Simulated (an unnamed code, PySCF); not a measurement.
Ga(H)2(NMe2) (C2H8GaN), SMILES C[N](C)[GaH2].

Geometry optimised at ωB97X-D3(BJ)/def2-SVP. The structure was generated by enumeration; whether it is a known compound was not checked.

Vertical ionisation energy (IE) and electron affinity (EA) in eV. Rows of orbital energies are one-electron estimates. Where ΔSCF, EOM or ADC give a negative EA the extra electron is unbound and the value depends on the basis.

```tsv
level	IE	EA
−ε(HOMO), −ε(LUMO), PBE0/def2-TZVP (PySCF)	6.36	0.82
−ε(HOMO), −ε(LUMO), PBE/def2-TZVP (PySCF)	5.21	1.57
ΔSCF, CAM-B3LYP/def2-SVPD (unnamed code), final states of multiplicity 2 and 2	8.33	-0.77
ΔSCF, PBE/def2-SVPD (unnamed code), final states of multiplicity 2 and 2	8.28	-0.70
```

Question: What vertical singlet–triplet gap does ΔSCF give with CAM-B3LYP/def2-SVPD (unnamed code) and with PBE/def2-SVPD (unnamed code)? (An estimate is asked for; the answer gives what the named calculation found.)

Answer: 3.96 and 3.88 eV (triplet above singlet where positive).
